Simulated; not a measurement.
Neutral dubnium inside a hard spherical wall (all orbitals vanish at R), configuration held at [Rn] 5f14 6d3 7s2 and not refilled when levels cross. All-electron calculation, scalar-relativistic Kohn-Sham, PBE, spin-polarised, spherical densities, point nucleus; open shells are filled with parallel spins first (spin-orbit coupling, left out, can overturn this in heavy ions). Program: a radial shooting solver on a logarithmic mesh with Libxc functionals. Eigenvalues in eV for spin up, with the zero of energy where the potential of the charges vanishes at infinity; a dash marks a level that is unbound or too diffuse for the functional's potential to be trusted. A positive occupied level is held by the wall or, in an anion where self-interaction has pushed it up, behind a barrier. The pressure on the wall is -dE/dV.

[
 {"R (bohr)": "free", "E (hartree)": "-39519.6639", "kinetic (hartree)": "50229.151", "e(6p)": "-37.120", "e(5f)": "-23.299", "e(7s)": "-6.913", "e(6d)": "-3.432", "e(7p, empty)": "-1.403", "e(7d, empty)": "-", "pressure (GPa)": "0"},
 {"R (bohr)": "15", "E (hartree)": "-39519.6639", "kinetic (hartree)": "50229.151", "e(6p)": "-37.119", "e(5f)": "-23.298", "e(7s)": "-6.912", "e(6d)": "-3.432", "e(7p, empty)": "-1.397", "e(7d, empty)": "1.186", "pressure (GPa)": "< 0.0001"},
 {"R (bohr)": "12", "E (hartree)": "-39519.6639", "kinetic (hartree)": "50229.152", "e(6p)": "-37.112", "e(5f)": "-23.290", "e(7s)": "-6.907", "e(6d)": "-3.425", "e(7p, empty)": "-1.357", "e(7d, empty)": "1.857", "pressure (GPa)": "0.00109"},
 {"R (bohr)": "10", "E (hartree)": "-39519.6634", "kinetic (hartree)": "50229.157", "e(6p)": "-37.069", "e(5f)": "-23.246", "e(7s)": "-6.876", "e(6d)": "-3.388", "e(7p, empty)": "-1.224", "e(7d, empty)": "2.871", "pressure (GPa)": "0.0152"},
 {"R (bohr)": "8", "E (hartree)": "-39519.6582", "kinetic (hartree)": "50229.200", "e(6p)": "-36.812", "e(5f)": "-22.981", "e(7s)": "-6.687", "e(6d)": "-3.167", "e(7p, empty)": "-0.689", "e(7d, empty)": "5.194", "pressure (GPa)": "0.240"},
 {"R (bohr)": "7", "E (hartree)": "-39519.6458", "kinetic (hartree)": "50229.290", "e(6p)": "-36.393", "e(5f)": "-22.545", "e(7s)": "-6.355", "e(6d)": "-2.800", "e(7p, empty)": "0.068", "e(7d, empty)": "7.557", "pressure (GPa)": "1.01"},
 {"R (bohr)": "6", "E (hartree)": "-39519.6049", "kinetic (hartree)": "50229.543", "e(6p)": "-35.452", "e(5f)": "-21.556", "e(7s)": "-5.526", "e(6d)": "-1.953", "e(7p, empty)": "1.754", "e(7d, empty)": "11.804", "pressure (GPa)": "4.55"},
 {"R (bohr)": "5", "E (hartree)": "-39519.4668", "kinetic (hartree)": "50230.263", "e(6p)": "-33.446", "e(5f)": "-19.402", "e(7s)": "-3.361", "e(6d)": "-0.001", "e(7p, empty)": "5.795", "e(7d, empty)": "20.206", "pressure (GPa)": "22.7"},
 {"R (bohr)": "3.5", "E (hartree)": "-39518.2410", "kinetic (hartree)": "50235.646", "e(6p)": "-25.555", "e(5f)": "-10.495", "e(7s)": "10.406", "e(6d)": "9.663", "e(7p, empty)": "28.841", "e(7d, empty)": "57.552", "pressure (GPa)": "399"},
 {"R (bohr)": "3", "E (hartree)": "-39516.5498", "kinetic (hartree)": "50242.891", "e(6p)": "-19.007", "e(5f)": "-3.044", "e(7s)": "25.869", "e(6d)": "18.931", "e(7p, empty)": "52.258", "e(7d, empty)": "90.207", "pressure (GPa)": "1360"},
 {"R (bohr)": "1.5", "E (hartree)": "-39432.4389", "kinetic (hartree)": "50552.518", "e(6p)": "156.43", "e(5f)": "131.64", "e(7s)": "448.32", "e(6d)": "254.73", "e(7p, empty)": "565.18", "e(7d, empty)": "680.16", "pressure (GPa)": "273000"}
]

Time and hardware: 11 timed runs behind this took 0.47 to 0.61 s of wall time each (median 0.55 s), on one thread (processor not recorded).
